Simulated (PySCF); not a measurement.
Substituent effects on chemical shifts

Parent skeleton `[CH3:1][SiH:2]([NH2:3])[NH2:4]`; one hydrogen on atom 1 is replaced by X. Hydrogens on one atom are averaged.

Calculated, not measured (PySCF): NMR shieldings at PBE0/pcSseg-1/GIAO, coordinates at the GFN2-xTB level. A single conformation, rapidly exchanging positions averaged, isolated molecule, non-relativistic.

Referencing at the same level of theory: TMS for 13C and 29Si and 1H; NH3 for 15N.

(1) Give δ (ppm) for X = OSiMe3, CH2F, 2-furyl, 2-thienyl, OC2H5, CH2CN, CONMe2, CF=CF2, N-pyrrolyl.

(2) Which position responds most, and to which substituents?

Results:

(1) 
```tsv
X	SMILES	C1	Si2	N3/N4	H(C1)	H(Si2)
OSiMe3	C[Si](C)(C)OC[SiH](N)N	56.9	-28.1	19.6	3.33	4.71
CH2F	N[SiH](N)CCF	23.7	-18.7	16.2	0.83	5.32
2-furyl	N[SiH](N)Cc1ccco1	25.0	-18.1	18.4	2.14	5.01
2-thienyl	N[SiH](N)Cc1cccs1	22.7	-27.3	28.1	2.45	4.98
OC2H5	CCOC[SiH](N)N	65.5	-24.8	16.5	2.93	5.15
CH2CN	N#CCC[SiH](N)N	14.3	-21.5	26.3	0.72	5.33
CONMe2	CN(C)C(=O)C[SiH](N)N	26.6	-28.2	29.7	1.72	5.11
CF=CF2	N[SiH](N)CC(F)=C(F)F	21.6	-25.2	18.6	1.52	5.19
N-pyrrolyl	N[SiH](N)Cn1cccc1	40.5	-29.7	27.3	3.48	5.02
```

(2) C1: from 14.3 ppm with CH2CN to 65.5 ppm with OC2H5.

Experimental scales use liquid or dissolved standards, which lie at an offset from isolated NH3 (liquid NH3: subtract about 20 ppm).

Timing: 9 timed runs behind this (PBE0/pcSseg-1 NMR shielding; inputs of 15 to 25 atoms) took 26 s to 1.9 min of wall time each (median 62 s), on one thread of Arm Neoverse N1 or Arm Neoverse V2. The hosts were shared, so the times are rough.
